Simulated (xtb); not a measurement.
triflic acid (CHF3O3S), singlet, geometry from GFN2-xTB; xtb 6.7.1 with GFN2-xTB with ALPB(water).

A correct input:

The xtb input:
```
$ xtb mol.xyz --gfn 2 --chrg 0 --uhf 0 --alpb water --json

# file mol.xyz
9

O      1.41469782    -0.49779905    -1.06169565
S      0.80886675     0.30104012     0.16311669
O      1.27034678    -0.28302073     1.37173556
O      0.90598970     1.68891681    -0.07270317
C     -0.97345522    -0.20872619    -0.06496558
F     -1.73274043     0.25154402     0.91428660
F     -1.43423367     0.23041401    -1.22337302
F     -1.01685156    -1.53813106    -0.06070275
H      1.82502020    -1.32350365    -0.79066498
```

It converges to -32.29389 Eh.

Edit:
```diff
-$ xtb mol.xyz --gfn 2 --chrg 0 --uhf 0 --alpb water --json
+$ xtb mol.xyz --gfn 3 --chrg 0 --uhf 0 --alpb water --json
```

Q: What happens when this is run?

A: --gfn 3 names no method. The program accepts it and gives the same energy as the correct input, -32.29389 Eh, so here the slip does no harm.

Edit:
```diff
-$ xtb mol.xyz --gfn 2 --chrg 0 --uhf 0 --alpb water --json
+$ xtb mol.xyz --gfn 2 --chrg 0 --uhf 0 --alpb water --charge=0 --json
```

Q: What happens when this is run?

A: An option is misspelt. The program ignores the option; the run is otherwise unchanged.

Edit:
```diff
-$ xtb mol.xyz --gfn 2 --chrg 0 --uhf 0 --alpb water --json
+$ xtb mol.xyz --gfn 2 --chrg 0 --uhf 0 --alpb acetnoe --json
```

Q: What does the program do after this edit?

A: The solvent name is misspelt. The program stops before any SCF cycle: `-1- solv_model_loadInternalParam: solvent: 'acetnoe' is not parametrized`.

Edit:
```diff
 9
-
```

Q: What happens when this is run?

A: The XYZ file lacks its comment line. The program stops before any SCF cycle: `-1- Error: Atom number missmatch in xyz file`.
